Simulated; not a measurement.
Species: CH7BN2, SMILES `NBCN` (charge 0, multiplicity 1).

Q: Give a relaxed geometry from B3LYP-D3(BJ)/def2-TZVP.

A: Several could match; the one computed here: the end point of this relaxation, one of several conformers (outside a Z-matrix the atoms follow the SMILES, hydrogens last).
Z-matrix (Å, degrees):
```
C
H 1 1.0958
H 1 1.1062 2 105.52
N 1 1.4713 2 108.34 3 121.56
H 4 1.0130 1 111.47 2 -69.46
H 4 1.0130 5 107.21 1 120.88
B 1 1.5771 2 110.68 3 -115.31
N 7 1.3918 1 121.79 2 25.80
H 8 1.0061 7 123.22 1 177.03
H 8 1.0077 9 113.43 7 -179.66
H 7 1.1986 8 117.76 9 -0.72
```
